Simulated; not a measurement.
Energy profile

The step: SiNH₅ ([NH2][SiH3]) + CH₃O ([CH3][O]) → SiNH₄ ([NH][SiH3]) + CH₄O ([CH3][OH]); bonds formed: H1–O4; bonds broken: H1–N2 (atoms numbered as in the saddle structure below).

```xyz
12
angstrom
H -1.2157 0.2200 0.2650
N -0.6482 -0.0736 1.3346
Si 1.0905 -0.2135 1.3171
O -1.5375 0.0149 -0.8287
C -0.5345 0.3600 -1.7240
H -1.1174 -0.9176 1.6573
H 1.6666 1.1007 0.9451
H 1.5297 -0.5992 2.6856
H 1.5875 -1.2424 0.3577
H -0.0655 1.3255 -1.4928
H 0.2452 -0.4123 -1.8028
H -1.0006 0.4373 -2.7143
```

Electronic energies by CCSD(T) at an estimated basis limit (MP2 extrapolated from triple and quadruple zeta, plus CCSD(T) − MP2 in triple zeta), on PBE0-D4/def2-TZVP structures; CH8NOSi, doublet; no counterpoise correction; spin–orbit coupling, which lowers free halogen atoms and radicals such as OH and SH, is left out. Basis: def2-TZVPP and def2-QZVPP; cores frozen in the correlated methods; orbitals are unrestricted. Extrapolation: Hartree–Fock as exp(−7.88 √X), correlation as X^−2.97.

Problem. Give the profile in kJ/mol, counted from the separated reactants. (To be estimated.)

Solution. By the calculation:
| point | kJ/mol |
| --- | --- |
| separated: SiNH5 (linked as [NH2][SiH3]; H1, N2, Si3, H6, H7, H8, H9; singlet) + CH3O (linked as [CH3][O]; O4, C5, H10, H11, H12; doublet) | 0.0 |
| start structure | -14.5 |
| saddle | 47.7 |
| end structure | -3.5 |
| separated: CH4O (linked as [CH3][OH]; H1, O4, C5, H10, H11, H12; singlet) + SiNH4 (linked as [NH][SiH3]; N2, Si3, H6, H7, H8, H9; doublet) | 19.5 |

T1 diagnostic: at most 0.028. ⟨S²⟩ of the unrestricted Hartree–Fock references: 0.76 to 0.79 (a pure state has 0.75).

Radical steps of this kind take place in plasma deposition and etching.

For scale, one of the runs: CCSD(T)/def2-TZVPP, 247 basis functions, launched by `dft run in.yaml --threads 8 --pin off --events-out ev --progress --plain --max-ram 19148MiB`. Hardware: 8 CPU threads of an AMD EPYC 9R45, shared host. Wall time 92 s; peak host memory 14 GiB.
